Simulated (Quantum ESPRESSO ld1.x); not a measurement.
Isoelectronic series with 5 electrons, each ion in its NIST ground configuration. All-electron calculation, Dirac Kohn-Sham, PW91, spin-unpolarised, spherical densities, point nucleus; open shells are shared between the two j in proportion to 2j + 1. Program: ld1.x of Quantum ESPRESSO 7.5. Total energies (hartree) and mean radii <r> (bohr) (* marks an orbital that is empty in some or all of the ions):

| ion | configuration | E (hartree) | 3s1/2* | 2p3/2 | 2p1/2 | 2s1/2 |
|---|---|---|---|---|---|---|
| Ti17+ | [He] 2s2 2p1 | -619.732 | 0.6935 | 0.2548 | 0.2527 | 0.2946 |
| Zn25+ | [He] 2s2 2p1 | -1183.175 | 0.4874 | 0.1805 | 0.1776 | 0.2093 |
| Sr33+ | [He] 2s2 2p1 | -1935.85 | 0.3740 | 0.1395 | 0.1359 | 0.1613 |
| Pd41+ | [He] 2s2 2p1 | -2886.67 | 0.3019 | 0.1136 | 0.1092 | 0.1303 |
| Xe49+ | [He] 2s2 2p1 | -4047.70 | 0.2517 | 0.09557 | 0.09040 | 0.1085 |
| Sm57+ | [He] 2s2 2p1 | -5435.06 | 0.2145 | 0.08235 | 0.07637 | 0.09214 |
| Yb65+ | [He] 2s2 2p1 | -7070.19 | 0.1856 | 0.07221 | 0.06536 | 0.07937 |
| Pt73+ | [He] 2s2 2p1 | -8982.05 | 0.1624 | 0.06417 | 0.05641 | 0.06900 |
| Rn81+ | [He] 2s2 2p1 | -11210.52 | 0.1431 | 0.05762 | 0.04889 | 0.06033 |
| Pu89+ | [He] 2s2 2p1 | -13812.48 | 0.1267 | 0.05218 | 0.04239 | 0.05286 |
| No97+ | [He] 2s2 2p1 | -16873.23 | 0.1123 | 0.04757 | 0.03662 | 0.04627 |

Run times: 11 timed runs behind this needed 0.55 to 0.63 s of wall time each (median 0.58 s), on one thread of Intel Xeon at 2.6 GHz. The hosts were shared with other jobs.
